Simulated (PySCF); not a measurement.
Precursor series W F-CH3. All species are isolated molecules in the gas phase. One relaxed conformer stands for each flexible species; it need not be the lowest.

All values below come from B3LYP-D3(BJ)/def2-TZVP // r2SCAN-D4/def2-SVP (PySCF). All candidates: neutral, multiplicity 1. B3LYP has the VWN-RPA correlation part, as in Gaussian. 

- dipole moment = 2.49 D
- HOMO–LUMO gap = 4.54 eV
- HOMO = -8.07 eV

Q: Name which member has these values.
A) [W(F)3(CH3)3]
B) [W(CH3)6]
C) [W(F)5(CH3)]
D) [W(F)6]

A: A, [W(F)3(CH3)3]. The others give [W(F)6]: 0.00 D, 7.47 eV, -12.47 eV; [W(F)5(CH3)]: 2.22 D, 5.17 eV, -9.61 eV; [W(CH3)6]: 1.53 D, 4.55 eV, -6.80 eV
